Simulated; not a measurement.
Dispersion coefficients C6 (hartree bohr^6) between ground-configuration atoms and ions, from the Casimir-Polder integral (3/pi) of alpha_A(iw) alpha_B(iw). Calculated with a radial shooting solver on a logarithmic mesh with Libxc functionals: non-relativistic Kohn-Sham, exchange-only LDA, spin-polarised, spherical densities, point nucleus; open shells are filled with parallel spins first (spin-orbit coupling, left out, can overturn this in heavy ions). Response by self-consistent Sternheimer equations with the Hartree and adiabatic exchange-only LDA kernel. For heavy and open-shell atoms this level of theory can miss by tens of per cent.

| C6 | Pt | Au+ | Hg2+ | Tl3+ | Pb4+ | Bi5+ | At7+ | Rn8+ |
|---|---|---|---|---|---|---|---|---|
| Pt | 601.0 |  |  |  |  |  |  |  |
| Au+ | 215.7 | 97.90 |  |  |  |  |  |  |
| Hg2+ | 140.1 | 68.17 | 48.71 |  |  |  |  |  |
| Tl3+ | 100.2 | 51.00 | 37.09 | 28.62 |  |  |  |  |
| Pb4+ | 76.07 | 39.93 | 29.43 | 22.94 | 18.53 |  |  |  |
| Bi5+ | 60.11 | 32.28 | 24.04 | 18.89 | 15.35 | 12.79 |  |  |
| At7+ | 40.68 | 22.54 | 17.03 | 13.54 | 11.12 | 9.337 | 6.906 |  |
| Rn8+ | 34.42 | 19.29 | 14.65 | 11.70 | 9.646 | 8.128 | 6.045 | 5.302 |

Static polarisabilities (bohr^3): Pt ([Xe] 4f14 5d9 6s1) 64.06, Au+ ([Xe] 4f14 5d10) 13.30, Hg2+ ([Xe] 4f14 5d10) 7.533, Tl3+ ([Xe] 4f14 5d10) 4.968, Pb4+ ([Xe] 4f14 5d10) 3.570, Bi5+ ([Xe] 4f14 5d10) 2.712, At7+ ([Xe] 4f14 5d10) 1.740, Rn8+ ([Xe] 4f14 5d10) 1.444. The combination rule 2 Ca Cb / ((alpha_b/alpha_a) Ca + (alpha_a/alpha_b) Cb) gives 6.043 for At7+-Rn8+, against 6.045 from the integral.

Timing: 8 timed runs behind this needed 2.9 to 9 s of wall time each (median 3.3 s), on one thread (processor not recorded).
